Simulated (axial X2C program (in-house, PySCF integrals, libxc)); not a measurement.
LvS²⁺ at several levels of theory

All values were computed with an axial X2C code built on PySCF integrals. Spin-free means the one-electron spin-free X2C Hamiltonian; two-component (2c) means X2C with spin–orbit coupling and atomic mean-field two-electron Coulomb and Gaunt terms, so the difference of the two also holds small scalar two-electron terms. Basis: Lv dyall-v2z [12s14p10d6f], S dyall-v2z [6s7p1d] (cores contracted in-house); Gaussian nuclei, density fitting, unrestricted open shells. Masses: Lv 293 u (mass number), S 31.972 u.

Input file and command:
```json
{
 "zs": [
  116,
  16
 ],
 "q": 2,
 "bas": [
  "dyall-v2z",
  "dyall-v2z"
 ],
 "levels": [
  "PBE0",
  "HF",
  "B97-3",
  "PBE"
 ],
 "cc": false,
 "r0": 2.69,
 "npts": 10,
 "nst": 2,
 "ntry": 6
}
```
```bash
python so2c_b.py task.json out
```

Keys: zs atomic numbers; q charge; bas basis sets; levels methods; cc coupled cluster on or off; r0 starting distance in Å; npts points on the curve; nst determinants followed; ntry starts of the search. HF also brings MP2.

State, spin-free: M_S = 2, Λ = 0 (beyond evenly filled blocks: 2 × π+α, 2 × π-α); electrons by block: σα: 23, σβ: 23, π+α: 14, π+β: 12, π-α: 14, π-β: 12, δ+α: 6, δ+β: 6, δ-α: 6, δ-β: 6, φ+α: 2, φ+β: 2, φ-α: 2, φ-β: 2. Fragments: Lv+ + S+.

State, 2c: Ω = 1 (⟨Sz⟩ = 1.03, ⟨Lz⟩ = -0.03 at PBE0); electrons by block: 1/2: 36, -1/2: 37, 3/2: 19, -3/2: 18, 5/2: 8, -5/2: 8, 7/2: 2, -7/2: 2. Fragments: Lv+ + S+.

```csv
Hamiltonian,level,Re (Å),ωe (cm⁻¹),Be (cm⁻¹),αe (cm⁻¹),De (eV),D0 (eV),k (mdyn/Å),μ (D)
spin-free,B97-3,2.913,213.5,0.06892,0.000382,n/a,n/a,0.774,5.14
spin-free,PBE,2.931,204.3,0.06808,0.000405,n/a,n/a,0.709,5.63
2c,PBE0,3.143,156.0,0.05918,0.000369,n/a,n/a,0.413,2.58
2c,HF,3.221,153.4,0.05637,0.000309,-2.45,-2.46,0.4,1.05
2c,PBE,3.185,142.5,0.05764,0.000424,n/a,n/a,0.345,3.23
```

Dipoles are positive if S is the positive end and refer to the centre of mass.

One determinant describes the state; a PBE0 search over occupations chose it and may have missed a lower one. De is counted from the lowest determinant-based energies of the atoms at the same level, without counterpoise correction. Density functionals use the spin component along the axis (collinear). The functionals have no current-density term, which raises determinants with orbital currents, atoms included. With several unpaired electrons one determinant need not be a pure state. Open-shell Ω = 0 determinants with evenly filled partner blocks cannot be reached by this program, so the Ω shown need not be the lowest component. At some level and bond length an empty orbital lies below a filled one. The determinant is spin-polarised beyond a pure state at some levels (its spin-free form has ⟨S²⟩ too high), which makes Re and μ there less reliable.

The spin-free and the 2c determinant differ in configuration, so the two halves of the table describe two states.

No reliable constants came from B97-3 (2c), HF (spin-free), MP2 (2c), MP2 (spin-free), PBE0 (spin-free): no minimum in range, unconverged points, a curve that is not smooth, a change of character along it, or the two Hamiltonians disagreeing along it.

Rough cost a point (2c) on 1 thread(s) of a shared host, integrals apart: PBE0 1.3 s, HF 1.4 s, PBE 0.4 s.

The whole task took 3.9 min on 1 thread of Arm Neoverse N1, on a shared host.
